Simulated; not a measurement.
`CN(C)B[SiH3]` → `BN(C)C` + `[SiH2]`  (silylene loss)

Program: an electronic-structure code. Geometries: PBE0-D4/def2-TZVP. ΔE: electronic, gas phase. CBS: MP2 limit from def2 TZ/QZ plus the TZ coupled-cluster correction, frozen cores. This one scheme is used for every species. DFT in def2-TZVPP. B3LYP here is the variant with VWN-RPA as its local correlation; programs differ in this. One conformer a species, not always the lowest.

```json
{"level": "PBE-D4", "ΔE (kJ/mol)": "232.4", "difference from CCSD(T)/CBS": "13.4"}
{"level": "r2SCAN-D4", "ΔE (kJ/mol)": "241.6", "difference from CCSD(T)/CBS": "22.6"}
{"level": "PBE0-D4", "ΔE (kJ/mol)": "236.6", "difference from CCSD(T)/CBS": "17.6"}
{"level": "B3LYP-D4", "ΔE (kJ/mol)": "214.6", "difference from CCSD(T)/CBS": "-4.4"}
{"level": "ωB97X-V", "ΔE (kJ/mol)": "229.0", "difference from CCSD(T)/CBS": "10.0"}
{"level": "ωB97M-V", "ΔE (kJ/mol)": "211.2", "difference from CCSD(T)/CBS": "-7.8"}
{"level": "B2PLYP", "ΔE (kJ/mol)": "211.1", "difference from CCSD(T)/CBS": "-7.9"}
{"level": "PBE", "ΔE (kJ/mol)": "223.8", "difference from CCSD(T)/CBS": "4.8"}
{"level": "r2SCAN", "ΔE (kJ/mol)": "239.1", "difference from CCSD(T)/CBS": "20.1"}
{"level": "PBE0", "ΔE (kJ/mol)": "229.0", "difference from CCSD(T)/CBS": "10.0"}
{"level": "B3LYP", "ΔE (kJ/mol)": "201.0", "difference from CCSD(T)/CBS": "-18.0"}
{"level": "HF/def2-TZVPP", "ΔE (kJ/mol)": "187.1", "difference from CCSD(T)/CBS": "-31.9"}
{"level": "MP2/def2-TZVPP", "ΔE (kJ/mol)": "227.4", "difference from CCSD(T)/CBS": "8.4"}
{"level": "SCS-MP2/def2-TZVPP", "ΔE (kJ/mol)": "214.6", "difference from CCSD(T)/CBS": "-4.4"}
{"level": "CCSD/def2-TZVPP", "ΔE (kJ/mol)": "206.9", "difference from CCSD(T)/CBS": "-12.1"}
{"level": "CCSD(T)/def2-TZVPP", "ΔE (kJ/mol)": "213.3", "difference from CCSD(T)/CBS": "-5.7"}
{"level": "HF/def2-QZVPP", "ΔE (kJ/mol)": "187.2", "difference from CCSD(T)/CBS": "-31.8"}
{"level": "MP2/def2-QZVPP", "ΔE (kJ/mol)": "230.7", "difference from CCSD(T)/CBS": "11.7"}
{"level": "SCS-MP2/def2-QZVPP", "ΔE (kJ/mol)": "218.2", "difference from CCSD(T)/CBS": "-0.8"}
{"level": "HF/CBS(def2)", "ΔE (kJ/mol)": "187.2", "difference from CCSD(T)/CBS": "-31.8"}
{"level": "MP2/CBS(def2)", "ΔE (kJ/mol)": "233.0", "difference from CCSD(T)/CBS": "14.0"}
{"level": "CCSD/CBS(def2)", "ΔE (kJ/mol)": "212.6", "difference from CCSD(T)/CBS": "-6.4"}
{"level": "CCSD(T)/CBS", "ΔE (kJ/mol)": "219.0", "difference from CCSD(T)/CBS": "0"}
```

Largest T1 diagnostic among the species: 0.014.

The D4 term adds +13.6 kJ/mol with B3LYP and +7.6 kJ/mol with PBE0; it sums over pairs of atoms, weighted by their polarisabilities, and B3LYP, whose exchange is more repulsive, gets the larger term. In def2-TZVPP, CCSD(T) changes the Hartree–Fock value by +26.2 kJ/mol (the triples alone add +6.4 kJ/mol) and MP2 changes it by +40.3 kJ/mol.

CCSD(T)/CBS has its own doubt, a few kJ/mol and more with outer-core shells, so smaller differences from it don't rank the levels.

Wall-clock times of runs on species here (3 to 15 atoms): CCSD(T)/def2-QZVPP single point, 2.1 s on 2 threads; PBE0-D4/def2-TZVPP single point (3 runs), 0.25 to 6 s each on 2 to 4 threads; B3LYP-D4/def2-TZVPP single point (3 runs), 0.3 to 9.5 s each on 2 to 4 threads; B97M-V/def2-TZVPP single point (2 runs), 0.65 to 20 s each on 2 threads; MP2/def2-QZVPP single point (2 runs), 25 to 55 s each on 2 to 4 threads; CCSD(T)/def2-TZVPP single point (3 runs), 0.35 s to 5.9 min each on 2 to 4 threads. The processor was Intel Xeon Platinum 8581C (where recorded). Some hosts were shared, and the program was a development build.
